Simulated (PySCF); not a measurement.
# Quadrupole couplings in trans-Mo(NH3)2(CO)4 ([NH3]->[Mo](<-[NH3])(<-[C-]#[O+])(<-[C-]#[O+])(<-[C-]#[O+])<-[C-]#[O+], C$_{4}$H$_{6}$MoN$_{2}$O$_{4}$)

Cartesian coordinates in Å; atom numbers follow the order of the lines, from 1:
```xyz
17

Mo   -0.0018    0.0008    0.0049
N    -0.0278   -0.0050    2.2955
H    -0.4852    0.8223    2.6751
H     0.9073   -0.0314    2.6982
H    -0.5285   -0.8096    2.6691
N     0.0244    0.0028   -2.2860
H     0.5278    0.8054   -2.6604
H    -0.9098    0.0313   -2.6908
H     0.4799   -0.8264   -2.6635
C     2.0185   -0.0111    0.0015
O     3.1735   -0.0178    0.0017
C    -2.0219    0.0145   -0.0142
O    -3.1766    0.0221   -0.0446
C     0.0104    2.0207    0.0158
O     0.0168    3.1755    0.0277
C    -0.0146   -2.0198    0.0106
O    -0.0209   -3.1748    0.0196
```

Method: field gradients with picture change at PBE0/pcSseg-1 (x2c-TZVPall-2c with s functions decontracted on Mo), spin–orbit X2C-1e with SNSO screening, no solvent, finite nuclei, PBE0-D3(BJ)/def2-SVP geometry; PySCF 2.14.0.

Quadrupole moments (barn): 95Mo -0.022, 17O -0.02558, 14N 0.02044. Density functionals give field gradients at transition metals only roughly, most of all for d10 centres.

Problem. Give Vzz, the asymmetry η and eQq/h.

Solution. 
```
nucleus            atoms  Vzz (au)     η  eQq/h (MHz)
   95Mo              Mo1     2.389  0.00       -12.35
    17O  O11/O13/O15/O17    -0.168  0.79         1.01
    14N            N2/N6    -0.618  0.00        -2.97
```

Problem. What do the heavy atoms' gradients become without picture change?

Solution. 
```tsv
atoms	with picture change	without
Mo1	2.389	2.492
```

Vzz in au. Without picture change the untransformed operator acts on decoupled orbitals, whose amplitude near the nucleus is too large.

The PySCF run behind this (17 atoms in its input) took 10 min on one thread of Intel Xeon Platinum 8259CL, with a peak memory of 2.2 GiB. The host was shared with other jobs.
